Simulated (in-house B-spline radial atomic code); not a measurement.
Successive ionisation energies of americium; each step leads to the configuration of the next row (after the last: [Kr] 4d10 4f14 5s2 5p1). Dirac energy differences include first-order Breit, QED and recoil terms. NIST's values go from ground level to ground level; the uncertainty of those that are theory runs from under 0.1 % in few-electron ions to several per cent in heavy many-electron ones. Computed with an all-electron radial atomic-structure program (B-spline basis): Dirac-Hartree-Fock, average of the configuration, finite nuclei.

```tsv
ion	configuration	ionisation energy (eV)	tabulated value (eV)	computed minus tabulated (eV)	highest orbital	largest mean radius (bohr)
Am15+	[Xe] 4f14 5d10 6s2	284.1	284	0.1	6s1/2	1.1889
Am16+	[Xe] 4f14 5d10 6s1	?	?	?	?	?
Am17+	[Xe] 4f14 5d10	428.9	424	4.9	5d5/2	0.7833
Am18+	[Xe] 4f14 5d9	457.6	451	6.6	5d5/2	0.77483
Am19+	[Xe] 4f14 5d8	486.8	481	5.8	5d5/2	0.76705
Am20+	[Xe] 4f14 5d7	516.3	511	5.3	5d5/2	0.75952
Am21+	[Xe] 4f14 5d6	546.3	541	5.3	5d5/2	0.75222
Am22+	[Xe] 4f14 5d5	?	?	?	?	?
Am23+	[Xe] 4f14 5d4	607.5	616	-8.5	5d5/2	0.73824
Am24+	[Xe] 4f14 5d3	638.8	646	-7.2	5d5/2	0.73154
Am25+	[Xe] 4f14 5d2	670.4	680	-9.6	5d5/2	0.72501
Am26+	[Xe] 4f14 5d1	702.4	711	-8.6	5d5/2	0.71865
Am27+	[Xe] 4f14	?	?	?	?	?
Am28+	[Kr] 4d10 4f14 5s2 5p5	917.7	900	17.7	5p3/2	0.66017
Am29+	[Kr] 4d10 4f14 5s2 5p4	953.0	940	13.0	5p3/2	0.65576
Am30+	[Kr] 4d10 4f14 5s2 5p3	988.7	980	8.7	5p3/2	0.65144
Am31+	[Kr] 4d10 4f14 5s2 5p2	1024.7	1090	-65.3	5p3/2	0.64721
```

Problem. Fill in the row of Am16+.

Solution. ionisation energy (eV): 304.2; tabulated value (eV): 305; computed minus tabulated (eV): -0.8; highest orbital: 6s1/2; largest mean radius (bohr): 1.1756.

Problem. Fill in the row of Am22+.

Solution. ionisation energy (eV): 576.7; tabulated value (eV): 571; computed minus tabulated (eV): 5.7; highest orbital: 5d5/2; largest mean radius (bohr): 0.74513.

Problem. Fill in the row of Am27+.

Solution. ionisation energy (eV): 882.7; tabulated value (eV): 870; computed minus tabulated (eV): 12.7; highest orbital: 5p3/2; largest mean radius (bohr): 0.66513.

Where a p, d or f electron is removed, the computed value is a mean over both j, so part of the spin-orbit splitting enters the gap to the tabulated one, beside averaging over terms, missing correlation and the tabulated value's own uncertainty.

Time and hardware: 18 timed runs behind this took 0.49 to 2 s of wall time each (median 1.2 s), on one thread (processor not recorded).
